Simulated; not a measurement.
Results of a calculation; reference values are marked as such.
F I, 9 electrons, occupied as [He] 2s2 2p5 (the NIST ground configuration).

Code: a radial shooting solver on a logarithmic mesh with Libxc functionals. Model: non-relativistic Kohn-Sham, PBE, spin-unpolarised, spherical densities, point nucleus.

Energy parts (hartree):
part                      energy
total                  -99.65070
kinetic                 99.39489
electron-nucleus      -238.47449
Hartree                 49.63117
exchange-correlation   -10.20227

Orbitals (lengths in bohr, moments of r in powers of bohr):
1s: occ. 2; eigenvalue (hartree) -24.35168; <r^2> 0.04207; <r> 0.1765
2s: occ. 2; eigenvalue (hartree) -1.09585; <r^2> 1.232; <r> 1.005
2p: occ. 5; eigenvalue (hartree) -0.40870; <r^2> 1.638; <r> 1.105

The highest occupied level is 2p at -11.121 eV. Virial ratio -V/T = 2.00257. Summed over all electrons, <r^2> = 10.74 bohr^2, which gives a Langevin (diamagnetic) susceptibility term of -8.5 x 10^-6 cm^3/mol.

The calculation behind this took 0.06 s of wall time on one thread (processor not recorded).
